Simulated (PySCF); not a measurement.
Work out the structure from these simulated measurements.

Formula: C5H5FO2.

* Dipole: 3.58 D [PBE0/def2-SVPD]
* UV, strongest line: among the 8 lowest singlet transitions: S2 at 6.33 eV (196 nm, f = 0.298) [TDDFT PBE0/def2-SVPD]
* 13C NMR: chemical shifts (computed TMS as zero) by class: 174.3 (1 C), 150.7 (1 C), 142.2 (1 C), 84.3 (1 C), 73.9 (1 C) ppm [GIAO PBE0/pcSseg-1]
* Triplet: lowest triplet excitation (Tamm–Dancoff): 4.05 eV [TDA PBE0/def2-SVPD]
* Rotational structure: rotational constants A, B, C: 3.636, 1.664, 1.158 GHz [GFN2-xTB]
* NMR, other nuclei: isotropic shieldings of nuclei other than C and H, by class: -70 (1 O), 119 (1 O), 440 (1 F) ppm [GIAO PBE0/pcSseg-1]
* UV, first state: lowest singlet excitation: 5.05 eV (245 nm, f = 0.000) [TDDFT PBE0/def2-SVPD]

Electronic properties: PySCF, gas phase, density fitting. Levels stand in brackets. Geometry: GFN2-xTB, one conformer, isolated molecule. NMR values are class means; diastereotopic atoms form classes of their own.

Question: What is the compound? Reason from the data.

Answer: Numbering: `[O:1]=[C:2]1[O:3][CH2:4][CH:5]=[C:6]1[CH2:7][F:8]`. Its formula, C5H5FO2, gives 3 degrees of unsaturation: 1 ring and 2 π bonds in the structure found. 5 carbons fall into 5 classes; from least to most shielded: ester carbonyl carbon [C2] (174.3 ppm), alkene CH carbon [C5] (150.7 ppm), fully substituted alkene carbon [C6] (142.2 ppm), sp3 C–F carbon [C7] (84.3 ppm), ring sp3 carbon bound to oxygen [C4] (73.9 ppm). The other shieldings belong to: -70 ppm, ester carbonyl oxygen [O1]; 119 ppm, ester single-bonded oxygen [O3]; 440 ppm, alkyl fluorine [F8]. The optimised geometry has point group Cs and is an asymmetric top. Structure: `O=C1OCC=C1CF`. Computed isomers that give other values at the same levels: `O=CO[C@@H]1C=C(F)C1` (rotational constant A: 8.065 GHz; this holds for the one conformer computed); `O=CO[C@@H]1C=C[C@@H]1F` (13C chemical shifts (computed TMS as zero) by class: 164.8 (1 C), 152.9 (1 C), 151.5 (1 C), 93.8 (1 C), 76.7 (1 C) ppm); `O=CC1=C(F)OCC1` (13C chemical shifts (computed TMS as zero) by class: 183.4 (1 C), 180.4 (1 C), 95.2 (1 C), 70.4 (1 C), 29.4 (1 C) ppm). The assignments are read from this structure; whether some other isomer fits the data as well wasn't checked.

Conformer computed: `[O:1]=[C:2]1[O:3][CH2:4][CH:5]=[C:6]1[CH2:7][F:8]`: C5–C6–C7–F8 0°.

Run times: 5 timed runs behind this (inputs of 13 atoms) took 14 to 44 s of wall time each (median 18 s), on one thread of Arm Neoverse V1 or Arm Neoverse V2 (where recorded). For example: PBE0/pcSseg-1 NMR shielding (3 runs), 14 to 18 s each; TDDFT PBE0/def2-SVPD, 32 s. Each time covers all that its run computed. Some hosts were shared with other jobs, which can slow a run.
